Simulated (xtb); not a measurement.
C4H9KO, charge +2, triplet, at a GFN2-xTB geometry of the parent state (such geometries of metal compounds can be far from the true shape) (a state made from the parent by changing its charge; the spin is typed, not shown lowest).

The xtb input:
```
$ xtb mol.xyz --gfn 1 --chrg 2 --uhf 2 --json

# file mol.xyz
15

K      1.17865806     1.52044927     1.52233295
O     -0.07021041     0.34670475     0.18173222
C     -0.44982916    -0.63310286    -0.61390364
C      0.58467577    -1.73806561    -0.79749522
C     -1.80765986    -1.23536986    -0.08292799
C     -0.86626122    -0.03344013    -2.01224332
H      0.21879920    -2.51530211    -1.46022741
H      0.82498563    -2.18539989     0.16721414
H      1.50078357    -1.32257558    -1.21777545
H     -1.59699646    -1.68279658     0.88533723
H     -2.16598743    -1.98523185    -0.77797481
H     -2.54376880    -0.44700386     0.03496130
H      0.03104959     0.39580950    -2.45120272
H     -1.61081285     0.74414666    -1.87705145
H     -1.25642553    -0.82394965    -2.64204347
```

Question: What is the computed total energy (GFN1-xTB (xtb 6.7.1))?

Answer: -17.2030 Eh

Question: Give the Mulliken partial charges in atom order at the level GFN1-xTB.

Answer: K1 0.92, O2 -0.37, C3 0.36, C4 -0.04, C5 -0.02, C6 -0.02, H7 0.11, H8 0.14, H9 0.14, H10 0.14, H11 0.11, H12 0.14, H13 0.14, H14 0.14, H15 0.11
